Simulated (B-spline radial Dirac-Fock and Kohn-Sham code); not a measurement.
## Form factor and incoherent scattering function of Pa⁴¹⁺

System: Pa⁴¹⁺, [Kr] 4d10 4f4.

Input file task.json (cfg lists n, l and occupation; rrms is the nuclear radius in fm):

```json
{"items": [{
  "Z": 91,
  "q": 41,
  "cfg": [[1, 0, 2], [2, 0, 2], [2, 1, 6], [3, 0, 2], [3, 1, 6], [3, 2, 10], [4, 0, 2], [4, 1, 6], [4, 2, 10], [4, 3, 4]],
  "A": 231,
  "rrms": 5.6995,
  "do": ["scatter"],
  "s": [0.0, 0.05, 0.07, 0.09, 0.11, 0.13, 0.17, 0.21, 0.27, 0.33, 0.42, 0.52, 0.66, 0.82, 1.03, 1.29, 1.62, 2.03, 2.55, 3.2, 4.01, 5.02, 6.3],
  "pz": [0, 0.1, 0.2, 0.3, 0.4, 0.5, 0.6, 0.8, 1.0, 1.2, 1.4, 1.6, 1.8, 2.0, 2.5, 3.0, 4.0, 5.0, 7.0, 10.0, 15.0, 20.0, 30.0, 40.0, 60.0, 100.0],
  "hv_scatter": [2000, 8047.8, 10000, 17479.3, 50000, 100000, 200000, 1000000]
}]}
```

Run with: `python xray_run.py task.json out`

These are calculated numbers from a B-spline atomic structure program; the model is relativistic Hartree-Fock (Dirac-Fock) wave functions, averaged over the configuration. f₀ is the Fourier transform of the spherical electron density, S the Waller-Hartree incoherent function, and s = sin θ/λ.

```tsv
s (Å⁻¹)	f₀	S
0	50.000	0.000
0.05	49.942	0.044
0.07	49.887	0.086
0.09	49.814	0.142
0.11	49.722	0.212
0.13	49.613	0.295
0.17	49.341	0.501
0.21	48.999	0.759
0.27	48.362	1.236
0.33	47.584	1.813
0.42	46.175	2.841
0.52	44.320	4.165
0.66	41.338	6.229
0.82	37.610	8.718
1.03	32.649	11.940
1.29	27.079	15.622
1.62	21.625	19.744
2.03	17.345	24.147
2.55	14.290	28.675
3.2	11.579	32.829
4.01	8.642	36.428
5.02	6.210	39.589
6.3	4.823	42.394
```

f₀ starts at the number of electrons, 50, and has fallen to half at s ≈ 1.42 Å⁻¹. The sum of ⟨r²⟩ over the electrons is 3.126 bohr².
